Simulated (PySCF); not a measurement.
**Ionisation energy of At by level of theory**

At [Xe] 4f14 5d10 6s2 6p5 (2P) → At⁺ [Xe] 4f14 5d10 6s2 6p4 (3P), as a difference of total energies. All numbers are calculated (PySCF 2.14, scalar relativity through the core potential, in cc-pVTZ-PP with ECP60MDF (5s4p3d1f, 39 functions)). Correlated levels: valence: 5s2 5p6 5d10 frozen. The calculations carry no spin-orbit coupling.

| method | ionisation energy (eV) | difference from reference (eV) |
| --- | --- | --- |
| UHF | 9.036 | -0.282 |
| M06-2X | 9.789 | +0.471 |
| BP86 | 10.161 | +0.843 |
| MP2 (valence) | 9.712 | +0.394 |
| SCS-MP2 (valence) | 9.714 | +0.396 |
| CCSD (valence) | 9.747 | +0.429 |
| CCSD(T) (valence) | 9.776 | +0.458 |

Reference: 9.318 eV (measured; NIST Atomic Spectra Database, ionization energies).

Spin-orbit coupling is strong in these open shells (close to jj coupling). The scalar numbers leave it out and a first-order estimate fails, so it can dominate the gap to the real levels.

Errors of the correlated levels include the incompleteness of this basis and the frozen core.
